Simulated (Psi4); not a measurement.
C₂H₆OZn, charge +1, doublet (typed; the unrestricted solution is spin-contaminated), geometry from GFN2-xTB (such geometries of metal compounds can be far from the true shape) (a state made from the parent by changing its charge; the spin is typed, not shown lowest).

Psi4 was given this input:
```
memory 2 GB

molecule {
1 2
Zn    0.66052758    0.07892966    0.31364256
C    -0.27977330   -0.97357347   -1.30584936
C    -1.66382522   -0.50934891   -1.22052085
H    -0.10309820   -2.01378381   -1.02993822
H     0.29217277   -0.62914423   -2.16804742
H    -1.78668687    0.55569570   -1.43614479
H    -2.17131394   -0.80146609   -0.29628646
H    -2.22781889   -1.02548261   -2.02047879
O    -0.27939928    1.10498785    1.32849314
H     0.07770294    1.60392264    2.07189514
}

set {
  basis sto-3g
  reference uks
}

energy('b3lyp')
print_variables()
```

**Question.** What does this run give for the total energy, nuclear repulsion energy, <S^2>, number of basis functions?

**Answer.** 
- total energy: -1911.553789 Ha
- nuclear repulsion energy: 249.6627 Eh
- <S^2>: 1.221
- number of basis functions: 39

These values belong to the state on which the SCF converged, which isn't shown to be the lowest.
